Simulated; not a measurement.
Results of a calculation; reference values are marked as such.
Lu V, 67 electrons, occupied as [Kr] 4d10 4f13 5s1 5p6 6p1 (not the ground configuration). Level of theory: scalar-relativistic Kohn-Sham, PBE, spin-polarised, spherical densities, finite nucleus; open shells are filled with parallel spins first (spin-orbit coupling, left out, can overturn this in heavy ions); Fermi nuclear charge, rms radius 5.37 fm (a radial shooting solver on a logarithmic mesh with Libxc functionals).

X-ray form factor f0, the Fourier transform of the density (f0(0) = 67):

sin(theta)/lambda (1/angstrom),f0 (electrons)
0.05,66.343
0.1,64.557
0.15,62.042
0.2,59.146
0.25,56.069
0.3,52.927
0.4,46.811
0.5,41.356
0.6,36.705
0.8,29.356
1,23.984
1.25,19.495
1.5,16.723
2,13.221

The calculation behind this took 0.56 s of wall time on one thread (processor not recorded).
